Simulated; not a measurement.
Reactions of `C[S][AlH][OH]`.

Gas-phase electronic energies from the program, PBE0-D4/def2-TZVP geometries. CBS: MP2 limit from def2 TZ/QZ plus the TZ coupled-cluster correction, frozen cores. This one scheme is used for every species. Double bonds are as drawn, so ΔE can hold a change between cis and trans. Functionals use def2-TZVPP. def2 core potentials past Kr. For Cd, Ge, Mg, Sb outer-core shells are correlated without core-valence functions, which leaves a few kJ/mol of doubt a bond. Scalar relativity is left out up to krypton. Each species was taken in one conformer, which may not be the lowest.

```json
{"reaction": "`C[S][AlH][OH]` + `C[CH](C)[MgH]` → `C[CH](C)[AlH][OH]` + `C[S][MgH]`", "B2PLYP (kJ/mol)": "-30", "ωB97X-V (kJ/mol)": "-33", "CCSD(T)/CBS(def2) (kJ/mol)": "-28"}
{"reaction": "`C[S][AlH][OH]` + `[CH3][AlH][C](=O)S` → `O=[C](S)[AlH][OH]` + `[CH3][AlH][S]C`", "B2PLYP (kJ/mol)": "-2", "ωB97X-V (kJ/mol)": "-2", "CCSD(T)/CBS(def2) (kJ/mol)": "-1"}
{"reaction": "`C[S][AlH][OH]` + `CO[CH2][SbH2]` → `CO[CH2][AlH][OH]` + `C[S][SbH2]`", "B2PLYP (kJ/mol)": "59", "ωB97X-V (kJ/mol)": "58", "CCSD(T)/CBS(def2) (kJ/mol)": "61"}
{"reaction": "`C[S][AlH][OH]` + `N#C/C=C/F` → `[OH][AlH]/[CH]=C/F` + `CSC#N`", "B2PLYP (kJ/mol)": "98", "ωB97X-V (kJ/mol)": "98", "CCSD(T)/CBS(def2) (kJ/mol)": "101"}
{"reaction": "`C[S][AlH][OH]` + `C[CH2][Cd][F]` → `C[S][AlH][F]` + `C[CH2][Cd][OH]`", "B2PLYP (kJ/mol)": "-6", "ωB97X-V (kJ/mol)": "-2", "CCSD(T)/CBS(def2) (kJ/mol)": "-8"}
{"reaction": "`C[S][AlH][OH]` + `N[SiH2][SiH3]` → `[NH2][AlH][OH]` + `CS[SiH2][SiH3]`", "B2PLYP (kJ/mol)": "-3", "ωB97X-V (kJ/mol)": "-2", "CCSD(T)/CBS(def2) (kJ/mol)": "-4"}
{"reaction": "`C[S][AlH][OH]` + `N=[C](S)[GeH3]` → `C[S][AlH][GeH3]` + `N=C(O)S`", "B2PLYP (kJ/mol)": "109", "ωB97X-V (kJ/mol)": "98", "CCSD(T)/CBS(def2) (kJ/mol)": "112"}
{"reaction": "`C[S][AlH][OH]` + `C=C[Si](C)(O)F` → `C[Si](O)(F)[AlH][OH]` + `C=CSC`", "B2PLYP (kJ/mol)": "165", "ωB97X-V (kJ/mol)": "162", "CCSD(T)/CBS(def2) (kJ/mol)": "169"}
```

Largest T1 diagnostic: 0.017, for `O=[C](S)[AlH][OH]`.

Wall times of runs on species here (7 to 14 atoms): PBE0-D4/def2-TZVPP single point (25 runs), 0.85 to 13 s each on 2 to 4 threads, plus one NVIDIA H100 GPU for 2 of the runs; PBE0-D4/def2-TZVP vibrational analysis (17 runs), 30 s to 5.2 min each on 2 to 4 threads. They ran on various AMD EPYC, Arm Neoverse and Intel Xeon processors (where recorded). Some hosts and some GPUs were shared, so the times are rough. The program was a development build.
